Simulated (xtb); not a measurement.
Input for xtb:
```
$ xtb coord --gfn 1 --uhf 1 --json

# file coord
$coord
     -0.7294480980       4.9793198870       0.1534855967  c
     -1.4722403081       2.4978088299       0.4976518349  o
      0.0436294865      -0.0384318893      -0.5051927114  si
      0.2961934996      -0.2609079476      -3.4296718993  o
     -1.4844629244      -2.3868011017       0.8681867634  o
     -3.9852755307      -3.0387941825       0.4822735272  c
      2.7483555982       0.0725194117       1.0466519695  o
      4.5625115562      -1.8064466880       1.1267286983  c
     -0.7581816861       5.4602833804      -1.8616344954  h
     -2.0712054061       6.1981506052       1.1423756306  h
      1.1885144089       5.2902024734       0.8537430386  h
     -5.2372661802      -1.4292220723       0.8099711423  h
     -4.2639557288      -3.6762633007      -1.4693491216  h
     -4.4513890838      -4.5942498277       1.7578362613  h
      3.7537909212      -3.6011582712       1.7516845792  h
      6.0641856336      -1.2001021906       2.4077774019  h
      5.3751998601      -2.0950221725      -0.7571827769  h
$end
```

Q: What does this run give for the total energy, dipole moment, partial charges in atom order?

A: 
- total energy: -31.9725 Eh
- dipole moment: 2.85 D
- partial charges in atom order: C1 0.19, O2 -0.37, Si3 0.65, O4 -0.45, O5 -0.37, C6 0.19, O7 -0.37, C8 0.19, H9 0.06, H10 0.02, H11 0.04, H12 0.04, H13 0.06, H14 0.02, H15 0.04, H16 0.02, H17 0.06
